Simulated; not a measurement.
Results of a calculation; reference values are marked as such.
Spin-orbit splitting of the highest occupied p, d or f shell (eV) across the periodic table, neutral atoms in their NIST ground configurations, period by period with the f blocks last; some elements are not shown. Level of theory: Dirac Kohn-Sham, PBEsol, spin-unpolarised, spherical densities, finite nucleus; open shells are shared between the two j in proportion to 2j + 1; Fermi nuclear charge, rms radius of each element as measured or else 0.836 A^(1/3) + 0.57 fm (a radial shooting solver on a logarithmic mesh with Libxc functionals).

B 0.00320(2p)  C 0.00868(2p)  N 0.0190(2p)  O 0.0364(2p)  F 0.0634(2p)  Ne 0.103(2p)
Mg 0.288(2p)  Al 0.0164(3p)  Si 0.0316(3p)  P 0.0537(3p)  S 0.0841(3p)  Cl 0.124(3p)  Ar 0.176(3p)
K 0.268(3p)  Ca 0.385(3p)  Sc 0.0303(3d)  Ti 0.0462(3d)  V 0.0657(3d)  Cr 0.0774(3d)  Mn 0.118(3d)  Fe 0.152(3d)  Co 0.192(3d)  Ni 0.240(3d)  Cu 0.270(3d)  Zn 0.357(3d)  Ga 0.118(4p)  Ge 0.189(4p)  As 0.276(4p)  Se 0.379(4p)  Br 0.500(4p)  Kr 0.641(4p)
Rb 0.885(4p)  Sr 1.17(4p)  Zr 0.129(4d)  Nb 0.155(4d)  Mo 0.204(4d)  Tc 0.286(4d)  Ru 0.322(4d)  Rh 0.392(4d)  Pd 0.436(4d)  Ag 0.558(4d)  Cd 0.698(4d)  In 0.308(5p)  Sn 0.453(5p)  Sb 0.617(5p)  Te 0.803(5p)  I 1.01(5p)  Xe 1.25(5p)
Cs 1.65(5p)  Ba 2.09(5p)  Lu 0.321(5d)  Hf 0.451(5d)  Ta 0.587(5d)  W 0.731(5d)  Re 0.885(5d)  Os 1.05(5d)  Ir 1.23(5d)  Pt 1.33(5d)  Au 1.53(5d)  Hg 1.84(5d)  Tl 1.07(6p)  Pb 1.49(6p)  Bi 1.94(6p)  Po 2.44(6p)  At 2.99(6p)  Rn 3.58(6p)
Fr 4.58(6p)  Ra 5.65(6p)  Lr 1.09(7p)  Rf 0.883(6d)  Db 1.13(6d)  Sg 1.38(6d)  Bh 1.65(6d)  Hs 1.93(6d)
La 0.188(5d)  Ce 0.202(5d)  Pr 0.340(4f)  Nd 0.403(4f)  Pm 0.470(4f)  Sm 0.541(4f)  Eu 0.617(4f)  Gd 0.269(5d)  Tb 0.785(4f)  Dy 0.878(4f)  Ho 0.977(4f)  Er 1.08(4f)  Tm 1.20(4f)  Yb 1.32(4f)
Ac 0.379(6d)  Th 0.522(6d)  Pa 0.698(5f)  U 0.494(6d)  Np 0.519(6d)  Pu 1.01(5f)  Am 1.15(5f)  Cm 0.577(6d)  Bk 1.45(5f)  Cf 1.61(5f)  Es 1.78(5f)  Fm 1.96(5f)  Md 2.14(5f)  No 2.33(5f)

Timing: 102 timed runs behind this took 0.06 to 0.39 s of wall time each (median 0.2 s), on one thread (processor not recorded).
